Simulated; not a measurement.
Polarisabilities and homonuclear dispersion coefficients (atomic units). Level of theory: non-relativistic Kohn-Sham, LDA (Slater exchange, Perdew-Wang correlation), spin-polarised, spherical densities, point nucleus; open shells are filled with parallel spins first (spin-orbit coupling, left out, can overturn this in heavy ions) (a radial shooting solver on a logarithmic mesh with Libxc functionals). Response by self-consistent Sternheimer equations with the Hartree and adiabatic LDA kernel. For heavy and open-shell atoms this level of theory can miss by tens of per cent. "Uncoupled" leaves out the induced potential. Quadrupole and octupole values are given only where no p, d or f shell is open. The Sternheimer factor gamma scales a distant field gradient at the nucleus by 1 - gamma.

species	configuration	alpha1 (bohr^3)	alpha1, uncoupled	alpha2 (bohr^5)	alpha3 (bohr^7)	C6	C8	Sternheimer gamma	recommended alpha1
Sb+	[Kr] 4d10 5s2 5p2	25.86	43.83	-	-	214.2	-	-	-
Tl	[Hg] 6p1	79.65	123.4	-	-	902.2	-	-	50 +/- 2
Sg	[Rn] 5f14 6d4 7s2	117.2	241.9	-	-	1680	-	-	40 +/- 4
Lr+	[Rn] 5f14 7s2	92.57	179.5	-	-	1119	-	-	-
Fr	[Rn] 7s1	479.1	584.5	20880	650300	9033	1896000	-13.3	317.8 +/- 2.4
Ni	[Ar] 3d8 4s2	46.26	83.77	-	-	366.9	-	-	49 +/- 3
Re+	[Xe] 4f14 5d5 6s1	37.19	61.44	-	-	301.6	-	-	-
Md	[Rn] 5f13 7s2	211.9	408.1	-	-	3620	-	-	109 +/- 20

Recommended values: Schwerdtfeger and Nagle, table of static dipole polarisabilities (2023 update), measured or computed.

Beside tabulated values, note that relativity, absent from the non-relativistic runs, is large for the heavy elements.

Time and hardware: 8 timed runs behind this took 0.65 to 2.2 s of wall time each (median 1.8 s), on one thread (processor not recorded).
